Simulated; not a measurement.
Np X, 84 electrons, occupied as [Xe] 4f14 5d(3/2: 4, 5/2: 5) 6s2 6p(1/2: 2, 3/2: 3) (not the ground configuration). Method: Dirac Kohn-Sham, PBE, spin-unpolarised, spherical densities, finite nucleus; Fermi nuclear charge, rms radius 5.7436 fm; computed with a radial shooting solver on a logarithmic mesh with Libxc functionals.

Spin-orbit splittings of the eigenvalues, e(l+1/2) - e(l-1/2), with zeta = 2 splitting/(2l+1) and mean radii in bohr:

| shell | occ. | splitting (eV) | zeta (eV) | <r> j=l-1/2 | <r> j=l+1/2 |
|---|---|---|---|---|---|
| 2p | 6 | 4038 | 2692 | 0.04494 | 0.05531 |
| 3p | 6 | 933.2 | 622.1 | 0.1359 | 0.1545 |
| 3d | 10 | 188.3 | 75.30 | 0.1332 | 0.1387 |
| 4p | 6 | 245.0 | 163.3 | 0.3124 | 0.3491 |
| 4d | 10 | ? | ? | 0.3453 | 0.3562 |
| 4f | 14 | 11.86 | 3.388 | 0.3440 | 0.3493 |
| 5p | 6 | 60.40 | 40.27 | 0.6723 | 0.7463 |
| 5d | 9 | 9.441 | 3.776 | 0.8195 | 0.8433 |
| 6p | 5 | 14.99 | 9.996 | 1.392 | 1.526 |

Estimate the 4d splitting.

Answer. 44.96 eV (zeta = 17.98 eV).

Time and hardware: the calculation behind this needed 0.15 s on one thread (processor not recorded).
